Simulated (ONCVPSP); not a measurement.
# Pseudopotentials across the periodic table

Generated with ld1.x 7.5 (TM, RRKJ, ultrasoft, PAW), atompaw 4.2 or ONCVPSP 4.0.1. The cutoff is in Ry: for ld1.x and atompaw files where the sum of valence levels is converged to 10 mRy in a Bessel basis, for ONCV files where the hardest occupied wave has 1 mHa per electron of residual kinetic energy. The error is the largest all-electron minus pseudo excitation energy over each file’s own four to seven test configurations (ionisations up to +4, promotions, holes and added fractions of an electron), all of which were solved. The labels leave out finer settings (local radius, basis sizes, second energies), which also bear on the numbers. Spin-polarised tests are not counted. The rows are a selection from randomly drawn settings: files with unsolved tests, undetermined cutoffs or missed reference levels are left out.

A true bound ghost makes a file unfit for plane-wave use even where its test errors are small: the radial tests pick states by their node count and pass the ghost by.

| element | potential | cutoff (Ry) | largest error (meV) | bound ghosts |
| --- | --- | --- | --- | --- |
| F | ONCV, PBE, scalar-relativistic, rc 0.55/1.55 (sp), local s, core correction yes, reference 2s2 2p5, qcut 14/8.5, projectors 0/2 | 1004 | +1801 | none |
| F | ONCV, Wu-Cohen, non-relativistic, rc 0.75/1.25 (sp), local smoothed, core correction yes, reference 2s2 2p3, qcut 11/9, projectors 2/1 | 114 | +955 | none |
| P | ONCV, revPBE, scalar-relativistic, rc 1.05/0.90/0.90 (spd), local smoothed, core correction yes, reference 2s2 2p6 3s2 3p1.5, qcut 12.3/17.6/10.7, projectors 2/2/2 | 222 | +1.3 | none |
| Cl | ONCV, PBE, non-relativistic, rc 1.05/1.45 (sp), local smoothed, core correction yes, reference 3s2 3p5, qcut 6.8/4.7, projectors 2/3 | 444 | +134 | s, p |
| V | ONCV, PBE, scalar-relativistic, rc 2.85/2.20/1.75 (spd), local smoothed, core correction yes, reference 3d4 4s1, qcut 2.2/3.6/10.4, projectors 3/1/3 | 74 | -493 | none |
| Cd | ONCV, BLYP, scalar-relativistic, rc 2.25/1.90/1.50 (spd), local smoothed, core correction no, reference 4d10 5s1, qcut 2.9/4.8/12, projectors 2/1/2 | 78 | +30 | s, p |
| Sn | ONCV, PBE, non-relativistic, rc 1.45/1.25/1.25 (spd), local d, core correction yes, reference 4s2 4p6 4d10 5s2 5p2, qcut 6.7/14/14.6, projectors 2/2/0 | 119 | -1.9 | none |
| Cf | ONCV, LDA (Perdew-Wang 92), scalar-relativistic, rc 2.05/1.80/3.65 (spd), local smoothed, core correction yes, reference 6s2 6p6 6d1 7s0.5, qcut 5.1/3.9/5.2, projectors 2/1/1 | 62 | +128 | none |

(1) Fill in the row for Ru: ONCV, PBEsol, scalar-relativistic, rc 1.65/1.10/1.90 (spd), local smoothed, core correction no, reference 4s2 4p6 4d7 5s1, qcut 8.5/8.7/10.1, projectors 2/2/2.

Results:

(1) cutoff 70 Ry, largest error -2.8 meV, bound ghosts: none.

Timing: 9 timed runs behind this needed 1.8 to 7.5 s of wall time each (median 3.8 s), on one thread (processor not recorded).
